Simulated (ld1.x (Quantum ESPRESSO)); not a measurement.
# PBE PAW dataset for Zn, scalar-relativistic all-electron reference.

ld1.x (Quantum ESPRESSO) 7.5 was run on this input:

```
&input
   title='Zn', zed=30., rel=1, dft='PBE', iswitch=3,
   config='[Ar] 3d10 4s1 4p0',
   nld=3, rlderiv=1.80, eminld=-12.0, emaxld=5.0, deld=0.04
 /
 &inputp
   pseudotype=3, lpaw=.true., tm=.true., lloc=-2, rcloc=1.35,
   nlcc=.true., new_core_ps=.true., rcore=1.15,
   which_augfun='BESSEL', rmatch_augfun=1.00,
   file_pseudopw='Zn.UPF', file_wfcaegen='ae.wfc', file_wfcncgen='nc.wfc', file_beta='beta', file_chi='chi', file_wfcusgen='us.wfc'
 /
6
3S  1  0   2.00   0.00  1.30  1.45  0.0
4S  2  0   1.00   0.00  1.30  1.45  0.0
3P  2  1   6.00   0.00  1.00  1.30  0.0
4P  3  1   0.00   0.00  1.00  1.30  0.0
3D  3  2  10.00   0.00  1.20  1.65  0.0
3D  3  2   0.00   3.60  1.20  1.65  0.0
 &test
   configts(1)='3s2 3p6 3d10 4s1 4p0'
 /
```

Command:

```bash
ld1.x < Zn.in > Zn.out
```

Output (shortened: banner, matrices, multipoles, cross overlaps and the repeated all-electron block are left out):

```
Program LD1 v.7.5
     --------------------------- All-electron run ----------------------------

     Zn
     scalar relativistic calculation

     atomic number is 30.00
     dft =PBE   lsd =0 sic =0 latt =0  beta=0.20 tr2=1.0E-14
     Exchange-correlation= PBE
                           (   1   4   3   4   0   0   0)
     mesh =1201 r(mesh) =  99.36527 a.u. xmin = -7.00 dx = 0.01250
     1 Ry =  13.60569312 eV, c = 137.03599908

     n l     nl                  e(Ry)          e(Ha)          e(eV)
     1 0     1S 1( 2.00)      -700.8427      -350.4213     -9535.4506
     2 0     2S 1( 2.00)       -85.8347       -42.9173     -1167.8400
     2 1     2P 1( 6.00)       -74.4948       -37.2474     -1013.5532
     3 0     3S 1( 2.00)       -10.2090        -5.1045      -138.8999
     3 1     3P 1( 6.00)        -6.8416        -3.4208       -93.0845
     3 2     3D 1(10.00)        -1.4523        -0.7262       -19.7601
     4 0     4S 1( 1.00)        -1.0288        -0.5144       -13.9976
     4 1     4P 1( 0.00)        -0.5716        -0.2858        -7.7776

     final scf error:  7.8E-15 reached in  33 iterations

     Etot =   -3591.314101 Ry,   -1795.657050 Ha,  -48862.317563 eV

     Ekin =    3648.525534 Ry,    1824.262767 Ha,   49640.718766 eV
     Encl =   -8633.944473 Ry,   -4316.972237 Ha, -117470.798947 eV
     Eh   =    1536.713277 Ry,     768.356639 Ha,   20908.049269 eV
     Exc  =    -142.608439 Ry,     -71.304219 Ha,   -1940.286651 eV

     normalization and overlap integrals

     s(1S/1S) =  1.000000  <r> =   0.0503  <r2> =    0.0034  r(max) =   0.0329
     s(2S/2S) =  1.000000  <r> =   0.2262  <r2> =    0.0604  r(max) =   0.1894
     s(2P/2P) =  1.000000  <r> =   0.1983  <r2> =    0.0482  r(max) =   0.1513
     s(3S/3S) =  1.000000  <r> =   0.6813  <r2> =    0.5366  r(max) =   0.5908
     s(3P/3P) =  1.000000  <r> =   0.7137  <r2> =    0.6021  r(max) =   0.5908
     s(3D/3D) =  1.000000  <r> =   0.8969  <r2> =    1.0766  r(max) =   0.5691
     s(4S/4S) =  1.000000  <r> =   2.4011  <r2> =    6.6447  r(max) =   1.9864
     s(4P/4P) =  1.000000  <r> =   3.1548  <r2> =   11.5875  r(max) =   2.5505

     ------------------------ End of All-electron run ------------------------

     --------------------- Generating PAW atomic setup --------------------

      Generating local potential from pseudized AE potential:
      Matching radius rcloc =   1.3500
      Enforcing V''(0)=0 (lloc=-2)

      Local pseudo, rcloc= 1.348 Estimated cut-off energy=    17.58 Ry

      Computing core charge for nlcc:

       r > 1.16 : true rho core
      Core charge pseudized with two Bessel functions
      Integrated core pseudo-charge :   0.00
      Wfc-us  3S rcutus= 1.453  Estimated cut-off energy=    27.11 Ry
      Wfc-us  4S rcutus= 1.453  Estimated cut-off energy=    55.96 Ry
      Wfc-us  3P rcutus= 1.315  Estimated cut-off energy=    49.52 Ry
      Wfc-us  4P rcutus= 1.315  Estimated cut-off energy=    93.96 Ry
      Wfc-us  3D rcutus= 1.647  Estimated cut-off energy=    43.54 Ry
      Wfc-us  3D rcutus= 1.647  Estimated cut-off energy=    40.11 Ry

     Required augmentation: BESSEL   radius:    1.000000
     Suggested rho cutoff for augmentation:  97.07 Ry

     Estimated PAW energy = -549.134512 Ryd

     ------------------- End of pseudopotential generation -------------------

     Computing logarithmic derivative in   1.80863
     Computing logarithmic derivative in   1.80863
     Computing the partial wave expansion
     R is outside the sphere for l=    0 j= 0.00
     R is outside the sphere for l=    0 j= 0.00
     R is outside the sphere for l=    1 j= 0.00
     R is outside the sphere for l=    1 j= 0.00
     R is outside the sphere for l=    2 j= 0.00
     R is outside the sphere for l=    2 j= 0.00

     ---------------------- Testing the pseudopotential ----------------------

     Zn
     scalar relativistic calculation

     atomic number is 30.00   valence charge is 20.00
     dft = SLA  PW   PBX  PBC   lsd =0 sic =0 latt =0  beta=0.20 tr2=1.0E-14
     mesh =1201 r(mesh) =  99.36527 xmin = -7.00 dx = 0.01250

     n l     nl             e AE (Ry)        e PS (Ry)    De AE-PS (Ry)
     1 0     3S   1( 2.00)      -10.20896      -10.20892       -0.00003
     2 1     3P   1( 6.00)       -6.84159       -6.84156       -0.00003
     3 2     3D   1(10.00)       -1.45234       -1.45231       -0.00002
     2 0     4S   1( 1.00)       -1.02881       -1.02880       -0.00001
     3 1     4P   1( 0.00)       -0.57164       -0.57163       -0.00001

     eps = 7.3E-15  iter =  4

     Etot =   -3591.314101 Ry,   -1795.657050 Ha,  -48862.317563 eV
     Etotps =  -549.134502 Ry,    -274.567251 Ha,   -7471.355516 eV

     Ekin =     501.708497 Ry,     250.854248 Ha,    6826.091843 eV
     Encl =   -1297.123104 Ry,    -648.561552 Ha,  -17648.258895 eV
     Ehrt =     388.888627 Ry,     194.444314 Ha,    5291.099320 eV
     Ecxc =    -142.608522 Ry,     -71.304261 Ha,   -1940.287784 eV
     (Ecc =      -0.000163 Ry,      -0.000082 Ha,      -0.002223 eV)

     ---------------------- End of pseudopotential test ----------------------
```

Generation and configuration tests took about 1.9 s on one core of a shared server CPU.

Transferability test of the new file with ld1.x, input:

```
&input
   title='Zn', zed=30., rel=1, dft='PBE', iswitch=2,
   config='[Ar] 3d10 4s1 4p0'
 /
 &test
   file_pseudo='Zn.UPF', nconf=8,
   configts(1)='3s2 3p6 3d10 4s1 4p0',
   configts(2)='3s2 3p6 3d10 4s2 4p0',
   configts(3)='3s2 3p6 3d10 4s0 4p0',
   configts(4)='3s2 3p6 3d9 4s0 4p0',
   configts(5)='3s2 3p5 3d10 4s2 4p0',
   configts(6)='3s2 3p6 3d9 4s2 4p1',
   configts(7)='3s1 3p6 3d10 4s2 4p0',
   configts(8)='3s2 3p6 3d10 4s0 4p1'
 /
```

```bash
ld1.x < Zn.test.in > Zn.test.out
```

Pseudopotential blocks of its output, shortened (energy terms left out):

```
     ---------------------- Testing the pseudopotential ----------------------

     n l     nl             e AE (Ry)        e PS (Ry)    De AE-PS (Ry)
     1 0     3S   1( 2.00)      -10.20896      -10.20892       -0.00003
     2 1     3P   1( 6.00)       -6.84159       -6.84156       -0.00003
     3 2     3D   1(10.00)       -1.45234       -1.45231       -0.00002
     2 0     4S   1( 1.00)       -1.02881       -1.02880       -0.00001
     3 1     4P   1( 0.00)       -0.57164       -0.57163       -0.00001

     eps = 7.3E-15  iter =  4

     Etot =   -3591.314101 Ry,   -1795.657050 Ha,  -48862.317563 eV
     Etotps =  -549.134502 Ry,    -274.567251 Ha,   -7471.355516 eV

     ---------------------- End of pseudopotential test ----------------------
```

The test run then stopped with an error in new_paw_hamiltonian: “negative rho”.
